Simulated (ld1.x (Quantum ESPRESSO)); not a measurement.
**PBE TM semilocal dataset for molybdenum, scalar-relativistic all-electron reference.**

```
Element                 : Mo (Z = 42)
Generator               : ld1.x (Quantum ESPRESSO) 7.5
Type                    : norm-conserving Troullier–Martins (semilocal form)
Functional              : PBE
Relativity              : scalar-relativistic
Frozen core             : [Ar] 3d10 4s2
Valence charge          : 12
Reference configuration : 4p6 4d5 5s1 5p0
Partial waves           : 5s (bound): rc 2.75 bohr; 4d (bound): rc 2.45 bohr; 4p (bound): rc 1.10 bohr
Local potential         : the p channel
Core correction         : a·sin(br)/r model core inside 0.55 bohr
```

All-electron outer shells of the reference configuration (PBE, scalar-relativistic, ld1.x):

| shell | level (eV) | outermost node (bohr) | outermost maximum (bohr) |
| --- | --- | --- | --- |
| 3d | -220.98 | – | 0.32 |
| 4s | -64.35 | 0.51 | 0.99 |
| 4p | -38.49 | 0.52 | 1.08 |
| 5s | -4.09 | 1.34 | 2.93 |
| 4d | -3.75 | 0.53 | 1.38 |
| 5p | -1.04 | 1.54 | 4.11 |

Calculated quality:

* Cutoffs needed: 100 Ry and 140 Ry (the cutoffs (Ry, on a coarse ladder) from which the occupation-weighted sum of valence levels, in a spherical-Bessel basis at the reference potential, stays within 10 and 1 mRy of its value at 400 Ry)
* Ghost test: no extra level below or beside the all-electron valence levels (s, d, p tested); the semilocal form is local in each channel, so this says nothing of the separable form that plane-wave codes build from it (spherical-Bessel basis up to 400 Ry, 20 bohr box)
* Largest excitation error: -125 meV (all-electron minus pseudo) for 4p5 4d5 5s1 5p0, out of 7 test configurations

Generation and tests took about 2.2 s on one core of a shared server CPU.
